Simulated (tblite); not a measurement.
CH₇NO₂Si₂.
Atom-mapped SMILES: `[NH2:1][SiH2:2][C:3](=[O:4])[O:5][SiH3:6]` (hydrogens: H7, H8 on N1; H9, H10 on Si2; H11, H12, H13 on Si6)

Computed with GFN2-xTB (tblite), gas phase: L-BFGS steps from a force-field or distance-geometry start until the largest atomic force falls under 0.01 eV/Å.

Step 31: E = -552.2172 eV
```
atom  x, y, z in Å  |  force x, y, z in eV/Å
N1     -2.3473    0.7525    0.2365    0.007  -0.001   0.072
Si2    -1.5948   -0.1111   -1.0440    0.009   0.062   0.031
C3      0.0834   -0.5891   -0.2701    0.063  -0.076  -0.057
O4      0.2901   -1.5403    0.4452   -0.018   0.041   0.011
O5      1.0595    0.2630   -0.5726    0.025   0.028   0.034
Si6     2.5923    0.0581    0.0439    0.004   0.016  -0.021
H7     -1.9933    0.6406    1.1736   -0.082  -0.008   0.019
H8     -3.3407    0.9162    0.2483    0.023   0.022  -0.027
H9     -1.3602    0.8063   -2.1519    0.003   0.053  -0.068
H10    -2.2794   -1.3241   -1.4861   -0.037  -0.096   0.003
H11     3.2324    1.2248   -0.5508   -0.033  -0.019   0.013
H12     2.5344    0.1100    1.5018    0.010  -0.010  -0.038
H13     3.1192   -1.2065   -0.4528    0.026  -0.010   0.028
```

Step 32: E = -552.2186 eV
```
atom  x, y, z in Å  |  force x, y, z in eV/Å
N1     -2.3413    0.7515    0.2398   -0.045   0.005  -0.034
Si2    -1.5971   -0.1114   -1.0468    0.083   0.069   0.080
C3      0.0820   -0.5912   -0.2710    0.030  -0.011  -0.078
O4      0.2865   -1.5357    0.4519   -0.022  -0.049   0.052
O5      1.0593    0.2591   -0.5725    0.030   0.049  -0.007
Si6     2.5923    0.0563    0.0427   -0.021   0.033  -0.020
H7     -1.9988    0.6337    1.1785   -0.032  -0.030   0.073
H8     -3.3336    0.9216    0.2437    0.006   0.035  -0.018
H9     -1.3546    0.8071   -2.1532   -0.015   0.043  -0.054
H10    -2.2824   -1.3243   -1.4864   -0.046  -0.095  -0.004
H11     3.2243    1.2271   -0.5492   -0.011   0.001  -0.003
H12     2.5349    0.1110    1.4989    0.012  -0.018  -0.006
H13     3.1242   -1.2044   -0.4554    0.030  -0.031   0.021
```

Step 33: E = -552.2195 eV
```
atom  x, y, z in Å  |  force x, y, z in eV/Å
N1     -2.3333    0.7517    0.2416   -0.057  -0.004   0.030
Si2    -1.5971   -0.1126   -1.0498    0.097   0.039   0.068
C3      0.0792   -0.5988   -0.2684    0.052  -0.045   0.017
O4      0.2790   -1.5319    0.4731   -0.038   0.055  -0.062
O5      1.0576    0.2502   -0.5755   -0.003  -0.015  -0.008
Si6     2.5912    0.0568    0.0395   -0.029   0.039  -0.023
H7     -2.0014    0.6167    1.1845   -0.060  -0.022  -0.033
H8     -3.3239    0.9370    0.2392    0.044   0.029  -0.013
H9     -1.3426    0.8087   -2.1547   -0.034   0.007  -0.010
H10    -2.2895   -1.3244   -1.4929   -0.018  -0.038   0.010
H11     3.2098    1.2359   -0.5485    0.003   0.007  -0.010
H12     2.5340    0.1099    1.4948    0.016  -0.023   0.012
H13     3.1326   -1.1989   -0.4618    0.027  -0.028   0.022
```

**Question.** Estimate the geometry and energy of step 34. (The exact step hangs on the optimiser's Hessian estimate; all steps are aligned on step 33, rigid shifts and turns removed.)

**Answer.** E = -552.2202 eV, largest force 0.068 eV/Å
```
atom  x, y, z in Å  |  force x, y, z in eV/Å
N1     -2.3356    0.7508    0.2425    0.007  -0.007   0.006
Si2    -1.5956   -0.1101   -1.0488    0.054   0.000   0.029
C3      0.0821   -0.5968   -0.2725    0.003   0.035  -0.024
O4      0.2801   -1.5314    0.4651   -0.008  -0.040   0.006
O5      1.0598    0.2545   -0.5739    0.004  -0.004  -0.028
Si6     2.5923    0.0560    0.0402   -0.016   0.012  -0.003
H7     -2.0071    0.6204    1.1863   -0.027  -0.033  -0.004
H8     -3.3249    0.9323    0.2389   -0.042   0.047  -0.026
H9     -1.3467    0.8095   -2.1581   -0.037  -0.005   0.011
H10    -2.2900   -1.3264   -1.4873    0.012   0.009   0.021
H11     3.2138    1.2319   -0.5477    0.016   0.030  -0.023
H12     2.5355    0.1113    1.4957    0.015  -0.025   0.009
H13     3.1318   -1.2018   -0.4593    0.020  -0.018   0.025
```

The energy changes by -0.0007 eV. The first-order estimate −F·Δx gives -0.0012 eV and the mean of the old and new forces, exact on a quadratic surface, -0.0007 eV. The step makes an angle of 73° with the force vector and moves no atom by more than 0.008 Å.

What follows is the cost of the whole relaxation. On one thread, Arm Neoverse N1 (aarch64), no GPU (shared host), this took 0.75 s.
